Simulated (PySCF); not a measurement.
In(H)2(F)(AsH3) (AsFH₅In), SMILES [AsH3].[InH2][F] (of its parts, which are bonded in the computed structure), neutral, multiplicity 1. Atoms are numbered in the order given.

```xyz
8

In     0.2112    -1.1833     0.0000
H      0.7329    -1.5628     1.5974
H      0.7329    -1.5628    -1.5974
F     -1.6904    -0.5239     0.0000
As     0.1189     1.7692     0.0000
H     -0.7790     2.2228     1.1306
H     -0.7790     2.2228    -1.1306
H      1.0313     2.9917     0.0000
```
Charge 0, spin multiplicity 1.

Geometry optimised at B3LYP-D3(BJ)/def2-SVP. The structure was generated by enumeration; whether it is a known compound was not checked. The def2 effective core potentials stand for the cores of In; spin–orbit coupling is left out.

Calculation: r2SCAN/def2-TZVPD run with PySCF.

Mulliken values depend strongly on the basis, most of all with diffuse functions as here. ESP charges are fitted to the potential on shells at 1.4 to 2.0 van der Waals radii. Atomic charges (e):

```json
[
 {"atom": "In1", "ESP fit": "0.67", "Mulliken": "0.83"},
 {"atom": "H2", "ESP fit": "-0.18", "Mulliken": "-0.15"},
 {"atom": "H3", "ESP fit": "-0.18", "Mulliken": "-0.15"},
 {"atom": "F4", "ESP fit": "-0.45", "Mulliken": "-0.63"},
 {"atom": "As5", "ESP fit": "-0.06", "Mulliken": "-0.57"},
 {"atom": "H6", "ESP fit": "0.08", "Mulliken": "0.24"},
 {"atom": "H7", "ESP fit": "0.08", "Mulliken": "0.24"},
 {"atom": "H8", "ESP fit": "0.04", "Mulliken": "0.19"}
]
```
